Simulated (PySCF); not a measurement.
A mixed set of molecules.

All values: wB97X-D/def2-SVPD (PySCF) at PBE0-D3(BJ)/def2-SVP geometries, gas phase, one conformer each. Core orbitals are frozen in the response; Δα² is half the sum of the squared differences of the principal polarisabilities.

**Question.** Rank by mean static polarisability, lowest first.
A. `CC(C)[SiH2]CF` (C4H11FSi)
B. `C[CH2][Al]([Cl])[Cl]` (C2H5AlCl2)
C. `ClCCCCCCl` (C5H10Cl2)
D. `BCCC` (C3H9B)

**Answer.** D (7.94 Å³), B (11.12 Å³), A (11.57 Å³), C (13.25 Å³).

**Question.** Rank by HOMO energy, highest first.
A. `CC(C)[SiH2]CF` (C4H11FSi)
B. `C(CC)B` (C3H9B)
C. `C[N+]#[C-]->[Cu][O]C` (C3H6CuNO)
D. `C[CH2][Al]([Cl])[Cl]` (C2H5AlCl2)

**Answer.** C (-7.46 eV), A (-9.87 eV), D (-10.23 eV), B (-10.72 eV).

**Question.** Rank by dipole moment, lowest first.
A. `[Cl:1][CH2:2][CH2:3][CH2:4][CH2:5][CH2:6][Cl:7]` with Cl1–C2–C3–C4 -64°, C2–C3–C4–C5 179°, C3–C4–C5–C6 179°, C4–C5–C6–Cl7 -65° (1,5-dichloropentane)
B. `[BH2:1][CH2:2][CH2:3][CH3:4]` with H–B1–C2–C3 2° and -179°, B1–C2–C3–C4 -179°
C. Cu(CNMe)(OMe), `C[N+]#[C-]->[Cu][O]C`
D. `[CH3:1][CH:2]([CH3:3])[SiH2:4][CH2:5][F:6]` with C1–C2–Si4–C5 61°, C2–Si4–C5–F6 -60°

**Answer.** B (0.64 D), D (1.49 D), A (2.32 D), C (9.08 D).

All values together:

```
              SMILES    formula  μ (D)  HOMO (eV)  LUMO (eV)  α (Å³)  Δα (Å³)  electrons  α per electron (Å³)  ΔSCF removal energy (eV)
C[N+]#[C-]->[Cu][O]C   C3H6CuNO   9.08      -7.46       0.64   11.31     9.22         68                0.166                         –
                BCCC      C3H9B   0.64     -10.72       0.72    7.94     2.17         32                0.248                     11.08
C[CH2][Al]([Cl])[Cl]  C2H5AlCl2   2.37     -10.23       0.65   11.12     2.57         64                0.174                         –
       CC(C)[SiH2]CF   C4H11FSi   1.49      -9.87       2.20   11.57     2.23         58                0.200                     10.05
           ClCCCCCCl   C5H10Cl2   2.32     -10.27       2.16   13.25     2.79         74                0.179                     10.62
```

Conformers: `[BH2:1][CH2:2][CH2:3][CH3:4]` with H–B1–C2–C3 2° and -179°, B1–C2–C3–C4 -179°; `C[CH2][Al]([Cl])[Cl]`; `[CH3:1][CH:2]([CH3:3])[SiH2:4][CH2:5][F:6]` with C1–C2–Si4–C5 61°, C2–Si4–C5–F6 -60°; `[Cl:1][CH2:2][CH2:3][CH2:4][CH2:5][CH2:6][Cl:7]` with Cl1–C2–C3–C4 -64°, C2–C3–C4–C5 179°, C3–C4–C5–C6 179°, C4–C5–C6–Cl7 -65°.

A dash marks a removal energy that wasn't run or isn't settled.

Run times: 5 timed runs behind this (TDDFT wB97X-D/def2-SVPD; inputs of 10 to 17 atoms) needed 22 s to 2.7 min of wall time each (median 96 s), on one thread of AMD EPYC or Arm Neoverse V2 (where recorded). Some hosts were shared with other jobs.
